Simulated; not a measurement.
Stretching the B1–H3 bond in ammonia borane (SMILES [BH3-][NH3+]) (multiplicity 1 held, fragments rigid). Energies count from the point at 1.208 Å.
Geometry at that point (charge 0, multiplicity 1):
| atom | x (Å) | y (Å) | z (Å) |
|---|---|---|---|
| B | -0.9203 | 0.1316 | -0.0195 |
| N | 0.7209 | -0.1031 | 0.0153 |
| H | -1.3246 | -0.6219 | -0.8730 |
| H | -1.0623 | 1.2986 | -0.2980 |
| H | -1.2988 | -0.1498 | 1.0928 |
| H | 0.9452 | -1.0672 | 0.2439 |
| H | 1.1584 | 0.4938 | 0.7113 |
| H | 1.1375 | 0.1100 | -0.8865 |

Restricted levels (R-, RO-) in cc, def2 and unpolarised 6-31G sets keep to the state of the molecule at rest. U- levels take the lowest unrestricted solution at each point, which mixes spins at long bonds. Active spaces are followed from a long bond inwards. Curves can end on different states.

Cores are frozen in the correlated methods.

Codes used: unnamed code (Gaussian orbitals).

```csv
level,energy at R = 3.866 Å (kJ/mol)
U-HF/cc-pVDZ,356.8
U-MP2/cc-pVDZ,426.7
R-SCS-MP2/cc-pVDZ,564.6
R-CCSD(T)/cc-pVDZ,363.0
U-CCSD(T)/cc-pVDZ,437.4
R-CCSDT(Q)/cc-pVDZ,430.8
"CASSCF(2,2)/cc-pVDZ",[?]
"SC-NEVPT2 on CASSCF(2,2)/cc-pVDZ",420.2
"FIC-MRCISD+Q on CASSCF(2,2)/cc-pVDZ",433.0
```

The R-CCSD(T) value, 363.0 kJ/mol, lies far below those of R-CCSDT(Q), U-CCSD(T) and FIC-MRCISD+Q because CCSD(T) on a closed-shell reference breaks down at so long a bond: this is a failure of the method, not the bond's true energy.

Fill in the missing entries.


- CASSCF(2,2)/cc-pVDZ, energy at R = 3.866 Å (kJ/mol): 390.4

Doubts at one or more of the structures used: a spin-contaminated determinant (U-HF/cc-pVDZ, U-MP2/cc-pVDZ, U-CCSD(T)/cc-pVDZ); a restricted determinant that unrestricted orbitals would lower (R-SCS-MP2/cc-pVDZ, R-CCSD(T)/cc-pVDZ, R-CCSDT(Q)/cc-pVDZ); other coupled-cluster roots lie near (R-CCSD(T)/cc-pVDZ, R-CCSDT(Q)/cc-pVDZ); T1 above 0.05 (R-CCSD(T)/cc-pVDZ, R-CCSDT(Q)/cc-pVDZ).

The program is a code for electronic structure.
